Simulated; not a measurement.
Cartesian coordinates (Å):
SMILES: c1c2-c(cccc1)ccc2Cl
```xyz
18

Cl    -1.9177     3.1576     0.1000
C     -1.6818     1.4571     0.0021
C     -2.7047     0.5032    -0.1167
C     -2.1317    -0.7728    -0.1682
C     -0.7339    -0.6437    -0.0825
C      0.1837    -1.6867    -0.0998
C      1.5780    -1.6344    -0.0194
C      2.4025    -0.5151     0.0992
C      2.0719     0.8411     0.1694
C      0.8073     1.4274     0.1377
C     -0.4337     0.8119     0.0290
H     -3.7682     0.7379    -0.1601
H     -2.6702    -1.7154    -0.2594
H     -0.2529    -2.6875    -0.1893
H      2.0911    -2.5993    -0.0540
H      3.4745    -0.7331     0.1442
H      2.9143     1.5319     0.2610
H      0.7716     2.5199     0.2070
```
Charge 0, spin multiplicity 1.

The numbers are results of frozen-core CCSD(T)/cc-pVDZ // PBE0-D3(BJ)/def2-SVP run with an electronic-structure code, not measurements. The restricted HF reference is unstable towards unrestricted orbitals.

```json
{
  "HF energy": "-842.23328 Ha",
  "MP2 correlation energy": "-1.44459 Ha"
}
```

### Question
Estimate the CCSD correlation energy, the (T) correction, the total energy and the T1 diagnostic.

### Answer

The CCSD correlation energy comes out as -1.49029 Ha. The (T) correction is -0.07266 Ha. The CCSD(T) total energy is -843.79623 Ha and the T1 diagnostic is 0.012.
